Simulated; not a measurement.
# Pulling the pair apart

The pair of CO2 (SMILES O=C=O, atoms 1–3) and SiH3F (SMILES [SiH3]F, atoms 4–8), both closed shells, in one local arrangement (a lower one may exist), relaxed at PBE0-D4/def2-TZVP:

O1  (-0.582, -0.668, -1.875)
C2  (0.063, 0.155, -2.373)
O3  (0.702, 0.971, -2.884)
Si4  (-0.059, -0.121, 1.453)
F5  (0.685, 0.840, 0.404)
H6  (0.385, -1.511, 1.205)
H7  (-1.520, 0.016, 1.254)
H8  (0.327, 0.317, 2.815)
(Å)

SiH3F is shifted rigidly along the line between the mean atom positions of the two fragments (negative: closer). Counterpoise interaction energies in kJ/mol. Basis: def2-TZVPPD; cores frozen in the correlated methods. B3LYP uses VWN-RPA correlation.

```
shift (Å)   MP2  B3LYP-D4    HF
    -0.34  -3.2      -5.6   4.1
    -0.17  -6.1      -8.3  -0.6
     0.00  -6.9      -8.9  -2.7
     0.17  -6.7      -8.4  -3.6
     0.41  -5.7      -7.0  -3.6
     0.85  -3.8      -4.3  -2.8
     1.71  -1.6      -1.5  -1.4
     3.41  -0.4      -0.1  -0.4
```

At the largest shift the D4 term itself is slightly repulsive (B3LYP-D4 +2.1 meV): a quirk of that model, not of the functional.

(1) What does CCSD(T) give at these shifts? (To be estimated.)

The T1 diagnostic stays at or below 0.016.

## Answers

(1) By the calculation: -4.0, -6.8, -7.5, -7.2, -6.1, -4.0, -1.7, -0.4 kJ/mol. For zero shift, CCSD(T) at an estimated basis limit (MP2 extrapolated from triple and quadruple zeta, plus CCSD(T) − MP2 in triple zeta) gives -8.4 kJ/mol. These are counterpoise interaction energies, counted from the two frozen fragments.

For scale, one of the runs: CCSD(T)/def2-TZVPPD, 256 basis functions, launched by `dft run in.yaml --threads 4 --pin off --events-out ev --progress --plain --max-ram 9574MiB`. The run took 61 s on 4 CPU threads of an AMD EPYC 9R45 (shared host), with 5.9 GiB of host memory at its peak.
